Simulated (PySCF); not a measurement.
C6H7N2 (charge -1).
SMILES with atom numbers: `[cH:1]1[cH:2][n-:3][c:4]([CH:5]2[CH2:6][CH2:7]2)[n:8]1` (hydrogens: H9 on C1; H10 on C2; H11 on C5; H12, H13 on C6; H14, H15 on C7)

Structure used (GFN2-xTB), in Å, numbered top down from 1:
```xyz
15
C6H7N2 angstrom
C      2.3823    0.2294    0.2690
C      2.5298   -0.5058   -0.8834
N      1.3043   -0.7564   -1.4126
C      0.4730   -0.1581   -0.5469
C     -0.9876   -0.1860   -0.7458
C     -1.9144   -0.4476    0.4117
C     -1.8495    0.9173   -0.2020
N      1.0620    0.4552    0.4897
H      3.1394    0.6083    0.9440
H      3.4335   -0.8661   -1.3587
H     -1.2704   -0.6120   -1.7037
H     -2.8036   -1.0462    0.2508
H     -1.4629   -0.5764    1.3836
H     -2.6940    1.2651   -0.7854
H     -1.3461    1.6871    0.3623
```

Structure optimised with GFN2-xTB, isolated species.

Masses are those of the commonest isotopes; rigid-rotor values at the optimised geometry. The values belong to one conformer with, in the numbering `[cH:1]1[cH:2][n-:3][c:4]([CH:5]2[CH2:6][CH2:7]2)[n:8]1`, N3–C4–C5–C6 137°.

Q: Give the principal moments of inertia and the rotational constants in MHz.

A: Ia = 81.77, Ib = 337.99, Ic = 380.43 u·Å²; 505379 MHz·u·Å²/I gives A = 6180, B = 1495, C = 1328 MHz.

Q: Classify the top.

A: A near-prolate asymmetric top: κ = (2 × 1495 − 6180 − 1328)/(6180 − 1328) = -0.93.

Q: What does the inertial defect say?

A: Not planar: Δ = Ic − Ia − Ib = -39.33 u·Å². For a rigid frame Δ = −2 Σ m c², so Σ m c² = 19.66 u·Å² lies off the ab plane: 6.34 from hydrogen and 13.33 from heavier atoms. The atom farthest from that plane is 1.42 Å away.

Stationary, but not proved a minimum. No vibrational averaging or centrifugal distortion is included, and the geometry carries the error of its method.

These are computed values.

Run time: the PBE0/pcSseg-1 NMR shielding run behind this (15 atoms in its input) needed 23 s of wall time on one thread of Arm Neoverse V2, with a peak memory of 0.77 GiB. The host was shared, so the time is rough.
